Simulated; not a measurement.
Db9+, configuration [Rn] 5f10.

Calculated with a radial shooting solver on a logarithmic mesh with Libxc functionals: Dirac Kohn-Sham, PBE, spin-unpolarised, spherical densities, finite nucleus; open shells are shared between the two j in proportion to 2j + 1; Fermi nuclear charge, rms radius 5.96 fm (estimated from 0.836 A^(1/3) + 0.57 fm).

Energy parts (eV):
| part | energy |
|---|---|
| total | -1080214.74 |
| kinetic | 1445063.51 |
| electron-nucleus | -2887833.57 |
| Hartree | 379185.12 |
| exchange-correlation | -16629.81 |

Orbitals (lengths in bohr, moments of r in powers of bohr; r(max) is where P^2 peaks):
| orbital | occ. | eigenvalue (eV) | <r> | r(max) | <r^4> | small-component weight |
|---|---|---|---|---|---|---|
| 1s1/2 | 2 | -161225.1 | 0.01106 | 0.006218 | 9.346e-08 | 1.75e-01 |
| 2s1/2 | 2 | -31887.40 | 0.04547 | 0.03911 | 0.00001173 | 4.24e-02 |
| 2p1/2 | 2 | -30966.47 | 0.03592 | 0.02654 | 6.345e-06 | 4.28e-02 |
| 2p3/2 | 4 | -23395.56 | 0.04810 | 0.03734 | 0.00001576 | 3.38e-02 |
| 3s1/2 | 2 | -8490.765 | 0.1195 | 0.1116 | 0.0004182 | 1.48e-02 |
| 3p1/2 | 2 | -8052.121 | 0.1111 | 0.1021 | 0.0003433 | 1.48e-02 |
| 3p3/2 | 4 | -6248.825 | 0.1328 | 0.1232 | 0.0006624 | 1.22e-02 |
| 3d3/2 | 4 | -5561.239 | 0.1136 | 0.09370 | 0.0004047 | 1.21e-02 |
| 3d5/2 | 6 | -5229.375 | 0.1197 | 0.09904 | 0.0004821 | 1.15e-02 |
| 4s1/2 | 2 | -2437.503 | 0.2569 | 0.2470 | 0.007990 | 5.66e-03 |
| 4p1/2 | 2 | -2228.521 | 0.2531 | 0.2416 | 0.007829 | 5.57e-03 |
| 4p3/2 | 4 | -1728.054 | 0.2936 | 0.2809 | 0.01389 | 4.54e-03 |
| 4d3/2 | 4 | -1400.499 | 0.2860 | 0.2671 | 0.01353 | 4.32e-03 |
| 4d5/2 | 6 | -1314.504 | 0.2972 | 0.2776 | 0.01564 | 4.09e-03 |
| 4f5/2 | 6 | -883.3921 | 0.2779 | 0.2294 | 0.01366 | 3.75e-03 |
| 4f7/2 | 8 | -858.8089 | 0.2832 | 0.2338 | 0.01462 | 3.65e-03 |
| 5s1/2 | 2 | -696.8985 | 0.5148 | 0.4971 | 0.1222 | 2.05e-03 |
| 5p1/2 | 2 | -607.2205 | 0.5265 | 0.5044 | 0.1369 | 1.95e-03 |
| 5p3/2 | 4 | -470.5035 | 0.6075 | 0.5798 | 0.2415 | 1.55e-03 |
| 5d3/2 | 4 | -338.7685 | 0.6506 | 0.6057 | 0.3369 | 1.33e-03 |
| 5d5/2 | 6 | -318.4166 | 0.6758 | 0.6280 | 0.3918 | 1.25e-03 |
| 5f5/2 | 4.28571 | -166.1944 | 0.8094 | 0.6971 | 0.9433 | 8.58e-04 |
| 5f7/2 | 5.71429 | -162.2421 | 0.8253 | 0.7098 | 1.019 | 8.29e-04 |
| 6s1/2 | 2 | -216.5684 | 1.050 | 0.9962 | 2.069 | 6.08e-04 |
| 6p1/2 | 2 | -185.1017 | 1.120 | 1.051 | 2.711 | 5.37e-04 |
| 6p3/2 | 4 | -154.8943 | 1.293 | 1.216 | 4.752 | 4.14e-04 |
| 6d3/2 | 0 | -114.0148 | 1.513 | 1.401 | 9.139 | 3.06e-04 |
| 6d5/2 | 0 | -110.2937 | 1.564 | 1.452 | 10.37 | 2.89e-04 |
| 7s1/2 | 0 | -98.6547 | 2.009 | 1.970 | 26.40 | 2.07e-04 |

The highest occupied level is 6p3/2 at -154.89 eV. For comparison, the ionisation energy in NIST's Atomic Spectra Database is 172 eV (theoretical). In exact Kohn-Sham theory the highest level is minus the ionisation energy, but local and semilocal functionals leave it too shallow, through self-interaction and a potential that decays too fast; potentials with the right tail come closer. The density falls to 0.001 e/bohr^3 at r = 2.60 bohr.

Beside tabulated values, note that spin-unpolarised runs miss the spin-polarisation part of the exchange energy of open shells.

The run behind this needed 0.15 s on one thread (processor not recorded).
